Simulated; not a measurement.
Correlation energies from several functionals, in hartree. Species: Cr [Ar] 3d5 4s1; Ar [Ar]. Method: non-relativistic Kohn-Sham, exchange-only B88, spin-polarised, spherical densities, point nucleus; computed with a radial shooting solver on a logarithmic mesh with Libxc functionals. Every spin shell is full or empty, so the densities are truly spherical. Functionals are evaluated on that one density, not self-consistently.

PW92: Cr -1.9348; Ar -1.4227
PZ: Cr -1.9248; Ar -1.4207
Chachiyo: Cr -1.8982; Ar -1.3968
PBE: Cr -0.98104; Ar -0.70271
LYP: Cr -1.0062; Ar -0.75101
AM05: Cr -1.7730; Ar -1.2923
OP (B88): Cr -0.96553; Ar -0.72481
TPSS: Cr -0.98099; Ar -0.70720
revTPSS: Cr -0.99982; Ar -0.72449
r2SCAN: Cr -0.99925; Ar -0.69802
Tao-Mo: Cr -0.92167; Ar -0.64844

Of two timed runs behind this, the shorter took 0.19 s of wall time and the longer 0.25 s, on one thread (processor not recorded).
